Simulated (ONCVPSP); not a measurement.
# Pseudopotential generation for Li (Z = 3): ONCV, PW91, scalar-relativistic.

```json
{
 "Element": "Li",
 "Generator": "ONCVPSP 4.0.1",
 "Type": "optimised norm-conserving Vanderbilt (ONCV)",
 "Functional": "PW91",
 "Relativity": "scalar-relativistic",
 "Frozen core": "[He]",
 "Valence charge": "1",
 "Reference configuration": "2s0.75 (charge +0.25)",
 "Partial waves": "2s: rc 2.85 bohr, ncon 4, nbas 7, qcut 2.2 1/bohr, 2 projectors, debl 2.4 Ha; p scattering state at 0.1 Ha: rc 2.20 bohr, ncon 3, nbas 8, qcut 3.2 1/bohr, 2 projectors, debl 1.8 Ha",
 "Local potential": "polynomial inside 1.65 bohr (lpopt 1, dvloc0 2 Ha)",
 "Core correction": "none"
}
```

All-electron outer shells of the reference configuration (PW91, scalar-relativistic, ld1.x):

| shell | level (eV) | outermost node (bohr) | outermost maximum (bohr) |
| --- | --- | --- | --- |
| 1s | -53.89 | – | 0.36 |
| 2s | -4.10 | 0.83 | 3.01 |

Does the generator finish with these settings?

Yes, a potential is produced and its reference levels are reproduced.

Estimate the cutoffs (Ha) at which the residual kinetic energy of the hardest occupied pseudo-wave falls to 1 and 0.1 mHa per electron.

1.9 Ha and 5.6 Ha. The cutoffs count occupied waves only; projector 2 of the s channel, the hardest unoccupied one, needs 18 Ha at the loose tolerance.

What does a ghost test show?

No bound ghost flagged; no localised positive-energy state flagged.

Its largest configuration-test error is +2.2 meV (2s0.5). 1 of 3 tests not solved or not reliable.

Timing: the ONCVPSP run behind this took 2.5 s of wall time on one thread (processor not recorded).
